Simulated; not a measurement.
**A basis-limit estimate, worked out**

An elementary step of CH₇ClSi₂, closed shell (CH₇ClSi₂ ([CH3][SiH]([SiH3])[Cl]) → SiH₃Cl ([SiH3][Cl]) + CH₄Si ([CH3][SiH]) (still joined by a long Si–Cl bond); Si–Si, Si–Cl broken or loosened, Si–Cl formed or tightened). “Start” and “end” are the PBE0-D4/def2-TZVP structures reached by relaxing down either side of its saddle point, with the molecules still in contact.

Computed with an electronic-structure code (basis: def2-TZVPP and def2-QZVPP); correlated methods freeze the cores.

Energies in eV:

| quantity | end | start |
| --- | --- | --- |
| Hartree–Fock, triple zeta (X = 3) | -29370.07301 | -29372.48290 |
| Hartree–Fock, quadruple zeta (X = 4) | -29370.96357 | -29373.37293 |
| MP2 correlation, X = 3 | -17.00198 | -16.86154 |
| MP2 correlation, X = 4 | -18.35002 | -18.22080 |
| CCSD(T) correlation, X = 3 | -19.58530 | -19.39593 |

**Question.** Work out the step energy at the basis limit: extrapolate Hartree–Fock as E(X) = E∞ + A exp(−7.88 √X) and the MP2 correlation as E(X) = E∞ + B X^−2.97 (the exponents that Neese and Valeev fitted for def2-TZVPP and QZVPP), then add CCSD(T) − MP2 in triple zeta.

**Answer.** Each step is linear, so take the differences first (end − start): Hartree–Fock 2.40989 (X = 3) and 2.40936 (X = 4); MP2 correlation -0.14044 and -0.12922; CCSD(T) correlation -0.18937.
Two points give E∞ = E(4) + w [E(4) − E(3)], with w = 1/(exp(7.88 (2 − √3)) − 1) = 0.1377 for Hartree–Fock and w = 1/((4/3)^2.97 − 1) = 0.7407 for the correlation.
Hartree–Fock: 2.40936 + 0.1377 × (-0.00053) = 2.4093 eV.
MP2 correlation: -0.12922 + 0.7407 × 0.01122 = -0.1209 eV.
CCSD(T) − MP2: -0.18937 − (-0.14044) = -0.0489 eV.
Sum: 2.4093 + (-0.1209) + (-0.0489) = 2.2395 eV, or 51.64 kcal/mol. Plain CCSD(T) in triple zeta gives 2.2205 eV, so the larger basis shifts the result by 0.0190 eV.

No T1 diagnostic of these runs exceeds 0.012.

Losses and insertions of silylenes and their heavier kin drive the gas-phase chemistry of silicon and germanium vapour deposition.

Labels in which every atom is bracketed show which atoms are joined, not bond orders.

For scale, one of the runs: CCSD(T)/def2-TZVPP, 255 basis functions (an equivalent command: `dft run in.yaml --threads 4`). Hardware: 4 CPU threads, shared host. Wall time 110 s; peak host memory 5.1 GiB.
